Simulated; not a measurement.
Isolated molecules relaxed with PBE0-D4/def2-TZVP; ΔE leaves out vibrations. CCSD(T)/CBS adds triple-zeta CCSD(T) − MP2 to the extrapolated MP2 energy (def2 sets, frozen cores). This one scheme is used for every species. DFT in def2-TZVPP. Each species was taken in one conformer, which may not be the lowest.

`FC(F)[SiH]1N=C1Cl` + NH₃ → `N[SiH]1N=C1Cl` + `FCF`  (ligand exchange at the Si–C bond)

```csv
level,ΔE (kJ/mol)
r2SCAN,-109.0
HF/CBS(def2),-137.8
```

Q: What does CCSD(T)/CBS give? (An estimate is asked.)

A: The calculation gave: -112.8 kJ/mol. The listed levels differ from it by 3.8, -25.0 kJ/mol.

Largest T1 diagnostic among the species: 0.014.

From PBE to PBE0 (25 % exact exchange), in def2-TZVPP and without D4, ΔE moves by −10.8 kJ/mol. In def2-TZVPP, CCSD(T) changes the Hartree–Fock value by +24.3 kJ/mol (the triples alone add +4.1 kJ/mol) and MP2 changes it by +18.3 kJ/mol.

CCSD(T)/CBS has its own doubt, a few kJ/mol and more with outer-core shells, so smaller differences from it don't rank the levels.

Wall-clock times of runs on species here: PBE0-D4/def2-TZVP vibrational analysis (4 runs), 7 s to 3.6 min each. They ran on 2 to 4 threads of various AMD EPYC and Arm Neoverse processors (where recorded). Some shared hosts; development build.
